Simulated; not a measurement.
Values are calculated unless marked as measured or tabulated.
Q: Ionisation ladder of mendelevium, from Md I to Md IV. Each ion is in the ground configuration listed by NIST, and IE = E(next ion) - E(this ion). Code: a radial shooting solver on a logarithmic mesh with Libxc functionals. Model: scalar-relativistic Kohn-Sham, LDA (Slater exchange, Perdew-Wang correlation), spin-polarised, spherical densities, finite nucleus; open shells are filled with parallel spins first (spin-orbit coupling, left out, can overturn this in heavy ions); Fermi nuclear charge, rms radius 5.89 fm (estimated from 0.836 A^(1/3) + 0.57 fm).

| species | configuration | IE, Delta-SCF (eV) | -e(HOMO) (eV) | HOMO | <r> HOMO (bohr) |
|---|---|---|---|---|---|
| Md I | [Rn] 5f13 7s2 | ? | 4.268 | 7s down | 3.77 |
| Md II | [Rn] 5f13 7s1 | 13.217 | 10.288 | 7s up | 3.40 |
| Md III | [Rn] 5f13 | ? | 20.331 | 5f down | 1.08 |
| Md IV | [Rn] 5f12 | 43.719 | 35.469 | 5f down | 1.04 |

Estimate the withheld Delta-SCF values.

A: Md I: 6.857 eV (NIST 6.6); Md III: 27.809 eV (NIST 24.3).

Cost: 5 timed runs behind this took 0.37 to 4.1 s of wall time each (median 0.39 s), on one thread (processor not recorded).
